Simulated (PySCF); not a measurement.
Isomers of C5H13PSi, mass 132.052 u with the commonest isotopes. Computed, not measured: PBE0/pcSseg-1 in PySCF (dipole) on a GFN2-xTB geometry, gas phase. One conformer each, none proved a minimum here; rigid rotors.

Question: Order these by rotational constant C, smallest first.
A. `[CH3:1][P:2]1[CH2:3][CH2:4][SiH2:5][CH2:6][CH2:7]1` with C1–P2–C3–C4 -170°, P2–C3–C4–Si5 64°, C3–C4–Si5–C6 -47°, C4–Si5–C6–C7 47°
B. `[CH2:1]=[C:2]([CH3:3])[PH:4][SiH:5]([CH3:6])[CH3:7]` with C1–C2–P4–Si5 95°, C2–P4–Si5–C6 -71°
C. `[CH3:1][CH2:2][C@@H:3]1[CH2:4][CH2:5][Si@H:6]1[PH2:7]` with C1–C2–C3–C4 -68°, C5–Si6–P7–H 162° and 70°, C2–C3–C4–C5 -138°, C3–C4–C5–Si6 15°, C4–C5–Si6–P7 -132°, C2–C3–Si6–C5 132°

Answer: C (773.8 MHz), B (934.9 MHz), A (1037 MHz).

Question: Order these by out-of-plane moment Σ m c² = (Ia + Ib − Ic)/2, largest first.
A. `[CH3:1][P:2]1[CH2:3][CH2:4][SiH2:5][CH2:6][CH2:7]1` with C1–P2–C3–C4 -170°, P2–C3–C4–Si5 64°, C3–C4–Si5–C6 -47°, C4–Si5–C6–C7 47°
B. `[CH2:1]=[C:2]([CH3:3])[PH:4][SiH:5]([CH3:6])[CH3:7]` with C1–C2–P4–Si5 95°, C2–P4–Si5–C6 -71°
C. `[CH3:1][CH2:2][C@@H:3]1[CH2:4][CH2:5][Si@H:6]1[PH2:7]` with C1–C2–C3–C4 -68°, C5–Si6–P7–H 162° and 70°, C2–C3–C4–C5 -138°, C3–C4–C5–Si6 15°, C4–C5–Si6–P7 -132°, C2–C3–Si6–C5 132°

Answer: B (62.90 u·Å²), C (32.14 u·Å²), A (30.14 u·Å²).

Question: Order these by rotational constant A, smallest first.
A. `[CH3:1][SiH2:2][P:3]([CH3:4])[CH:5]1[CH2:6][CH2:7]1` with C1–Si2–P3–C4 173°, Si2–P3–C5–C6 -94°
B. `[CH3:1][P:2]1[CH2:3][CH2:4][SiH2:5][CH2:6][CH2:7]1` with C1–P2–C3–C4 -170°, P2–C3–C4–Si5 64°, C3–C4–Si5–C6 -47°, C4–Si5–C6–C7 47°
C. `[CH2:1]=[C:2]([CH3:3])[PH:4][SiH:5]([CH3:6])[CH3:7]` with C1–C2–P4–Si5 95°, C2–P4–Si5–C6 -71°

Answer: A (2211 MHz), C (2651 MHz), B (3021 MHz).

```
             SMILES  point group  Ia (u·Å²)  Ib (u·Å²)  Ic (u·Å²)      κ  μa (D)  μb (D)  μc (D)
     CP1CC[SiH2]CC1           Cs     167.29     380.44     487.45  -0.71    0.29    0.00    0.95
CC[C@@H]1CC[Si@H]1P           C1     166.85     550.58     653.15  -0.87    1.17    0.36    0.35
   C=C(C)P[SiH](C)C           C1     190.62     475.73     540.56  -0.85    0.24    0.21    1.08
   C[SiH2]P(C)C1CC1           C1     228.53     376.59     545.04  -0.35    0.41    0.34    0.98
```

Timing: 4 timed runs behind this (PBE0/pcSseg-1 NMR shielding; inputs of 20 atoms) took 32 s to 1.7 min of wall time each, on one thread of various Arm Neoverse and Intel Xeon processors (where recorded). Some hosts were shared, so the times are rough.
